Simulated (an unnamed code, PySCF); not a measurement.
## Eu(CN)3 in two programs

Eu(CN)3 (singlet in the valence; each metal's 4f electrons, 6 of them, lie in its core potential, out of spins and levels), relaxed with PySCF 2.14.0, RKS BP86, Eu lcecp-1-SVP with ECP52, C def2-SVP, N def2-SVP; non-relativistic Hamiltonian with scalar-relativistic core potentials where named; density fitting; no spin-orbit coupling:

```xyz
7

Eu    0.0000    0.0000    0.0000
C     2.3861    0.0000    0.0000
N     3.5677    0.0000    0.0000
C    -1.1930    2.0664    0.0000
N    -1.7839    3.0898    0.0000
C    -1.1931   -2.0664    0.0000
N    -1.7839   -3.0897    0.0000
```

There the HOMO–LUMO gap is 3.86 eV. The 4f levels lie in the core potential and are missing.

The same geometry by the unnamed code (PBE, PAW with the 4f shell of lanthanides and the 5f shell of actinides in the valence, a periodic box with 9 Å of vacuum; gaps over both spins; site moments in spheres, but by Gaussian weights under spin-orbit coupling, so that the two can't be compared; unpaired electrons at the start: 6, along z under spin-orbit coupling; the open shells may stand above their lowest state):

```json
{"spin-orbit coupling": "without", "U on f (eV)": "0", "gap (eV)": "0.03", "spin moment on Eu1 (μB)": "6.20", "orbital moment of its f shell (μB)": "–", "largest force component (eV/Å)": "1.42"}
```

Task: What does the run with spin-orbit coupling and with U = 0 eV give?

Result: gap (eV): 0.00, spin moment on Eu1 (μB): 5.99, orbital moment of its f shell (μB): 1.10, largest force component (eV/Å): 1.23. It took 3.1 min on 2 threads of Arm Neoverse V1 (shared host), peak memory 3.2 GiB.

Some levels of the plane-wave runs are partly filled under the smearing, so their gaps are between more and less than half filled ones.

Semilocal functionals tend to give orbital moments well under those of Hund's rules.

Without U the plane-wave gap ends on 4f levels, which the Gaussian run lacks; U moves filled and empty 4f levels apart, though the lowest empty ones can remain 4f.

The spin-orbit runs use fully relativistic datasets of their own, so changes of a few hundredths of an eV needn't come from the coupling.

A frequency check found unstable modes (1, the lowest at -34 cm⁻¹), so the relaxed geometry is a saddle point, or these are noise. An lcecp potential fixes the number of 4f electrons, so in runs with it no electron can move into or out of that shell.
